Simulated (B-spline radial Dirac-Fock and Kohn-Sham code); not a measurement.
# Binding energies of At⁷⁵⁺ at several levels of theory

System: At⁷⁵⁺, configuration [He] 2s2 2p6.

The density-functional columns are spherical, spin-unpolarised Dirac-Kohn-Sham results without Breit or QED terms: −ε is minus the orbital energy of the initial state and ΔSCF the difference of two total energies. The reference in the last column comes from relaxed Dirac-Fock hole states (ΔSCF) with Breit and QED corrections and a finite nucleus. All numbers are from a B-spline atomic structure program, in eV; a selection of levels is shown. For the 1s level of heavy atoms much of the gap between ΔSCF and the reference is the Breit and QED part, -542.9 eV here; for other levels the error of the functional can be larger.

```csv
level,LDA −ε,LDA ΔSCF,Dirac-Fock
K (1s),103021.3,103770.3,103220.5
L1 (2s),24281.0,24467.7,24475.5
L2 (2p1/2),23748.7,23978.8,23875.9
L3 (2p3/2),21059.2,21254.9,21213.5
```

For the outermost level NIST gives 21210 ± 100 eV (theoretical); the differences from it are LDA −ε -150.79, LDA ΔSCF +44.87, Dirac-Fock +3.51 eV.

Values without a named source are computed, but for edge energies of neutral atoms, which are taken from tables.
